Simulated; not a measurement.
Bonds to the group Y in football cage [(HSn)11(YSn)O14(OH)6]2+, six-coordinate site. Gas-phase values, no solvent. Each species was relaxed from one start; no search for lower structures was made at this level. In the def2 sets, heavy atoms carry core potentials. Strings in code marks are SMILES.

The numbers are results of an electronic-structure code with PBE0-D3(BJ)/def2-SVP // PBE-D3(BJ)/def2-SVP, not measurements. All candidates: charge +2, multiplicity 1.

- vertical electron affinity (Delta-SCF): 6.34 eV
- LUMO: -7.34 eV
- HOMO: -11.27 eV

Say which member has these values.
A. football cage [(HSn)11(allylSn)O14(OH)6]2+, six-coordinate site
B. football cage [(HSn)11(benzylSn)O14(OH)6]2+, six-coordinate site
C. football cage [(HSn)11(vinylSn)O14(OH)6]2+, six-coordinate site
D. football cage [(HSn)11(tert-butylSn)O14(OH)6]2+, six-coordinate site

B, football cage [(HSn)11(benzylSn)O14(OH)6]2+, six-coordinate site. The others give football cage [(HSn)11(allylSn)O14(OH)6]2+, six-coordinate site: 6.44 eV, -7.45 eV, -11.71 eV; football cage [(HSn)11(vinylSn)O14(OH)6]2+, six-coordinate site: 6.43 eV, -7.46 eV, -12.86 eV; football cage [(HSn)11(tert-butylSn)O14(OH)6]2+, six-coordinate site: 6.37 eV, -7.38 eV, -12.20 eV
